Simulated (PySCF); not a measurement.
Ga(Cl)(OH)2(SH2) (ClGaH4O2S), SMILES S.[OH][Ga]([OH])[Cl] (of its parts, which are bonded in the computed structure), neutral, multiplicity 1.

Geometry: B3LYP-D3(BJ)/def2-SVP. The structure was generated by enumeration; whether it is a known compound was not checked. One conformer was computed; it need not be the lowest.

Two levels are set side by side: PBE/def2-TZVP (PySCF) and B3LYP/def2-TZVP (PySCF). Same geometry, gas phase. Differences are taken from unrounded values.

| quantity | PBE |
|---|---|
| orbital gap (eV) | 5.39 |
| highest occupied level (eV) | -6.85 |
| lowest empty level (eV) | -1.46 |
| dipole moment (D) | 2.30 |
| mean polarisability (bohr³) | 69.4 |

Problem. These are the PBE values. What does B3LYP give? (An estimate is asked for; the answer gives what the named calculation found.)

Solution. 
```tsv
quantity	B3LYP	PBE minus B3LYP
orbital gap (eV)	7.38	-1.99
highest occupied level (eV)	-8.19	1.34
lowest empty level (eV)	-0.81	-0.65
dipole moment (D)	2.26	0.03
mean polarisability (bohr³)	66.7	2.7
```

PBE's occupied levels lie high since its potential decays too fast outside the molecule; exact exchange lowers them and widens the gap. Loosely held outer electrons make PBE densities more polarisable. Differences between two approximate levels are no errors against the true value.

Rough cost on one machine, each run with all the roots and properties that it gave: B3LYP against PBE within a factor of 2.
